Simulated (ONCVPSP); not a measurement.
# How hard is this At (Z = 85) ONCV potential?

```json
{
  "Element": "astatine (At)",
  "Generator": "ONCVPSP 4.0.1",
  "Type": "optimised norm-conserving Vanderbilt (ONCV)",
  "Functional": "PBEsol",
  "Relativity": "fully relativistic",
  "Frozen core": "[Xe] 4f14 5d10",
  "Valence charge": "7",
  "Reference configuration": "6s2 6p3 (charge +2)",
  "Partial waves": "6s: rc 1.70 bohr, ncon 3, nbas 7, qcut 3 1/bohr, local; 6p: rc 2.05 bohr, ncon 5, nbas 9, qcut 3.8 1/bohr, 2 projectors, debl 2.2 Ha; d scattering state at 0.21 Ha: rc 2.15 bohr, ncon 3, nbas 6, qcut 4.4 1/bohr, 2 projectors, debl 3.9 Ha",
  "Local potential": "the s channel",
  "Core correction": "none"
}
```

Open shells are filled in proportion to 2j + 1.

In the d channel the program set the typed energies aside and used 0.050, 3.950 Ha (j = l + 1/2; the other j can differ).

For each optimised wave give the share of its norm inside rc, the residual kinetic energy above qcut (Ha) and the cutoffs (Ha) for errors of 10, 1, 0.1 and 0.01 mHa per electron.

```
               wave  norm inside rc  residual KE  10 mHa  1 mHa      0.1 mHa     0.01 mHa
                 6s           0.396      3.1e-02    10.3   42.3         67.5  not reached
           6p j=3/2           0.341      9.6e-04     4.6    7.4         49.4         62.1
p projector 2 j=3/2           0.090      1.5e-02    12.8   68.5         80.1         87.9
           6p j=1/2           0.471      4.4e-03     5.9   15.8         51.2         60.9
p projector 2 j=1/2           0.091      1.1e-02     7.3   24.6         72.2         82.3
d projector 1 j=5/2           0.077      6.1e-04     2.0    8.1         29.3         60.4
d projector 2 j=5/2           0.079      3.8e-02    33.3   53.7  not reached  not reached
d projector 1 j=3/2           0.119      1.2e-03     2.3   10.7         36.6         76.8
d projector 2 j=3/2           0.080      5.1e-02    35.6   57.1  not reached  not reached
```

The occupied waves need 42 Ha and 67 Ha for 1 and 0.1 mHa.

Run time: the ONCVPSP run behind this took 5.6 s (wall time) on one thread (processor not recorded).
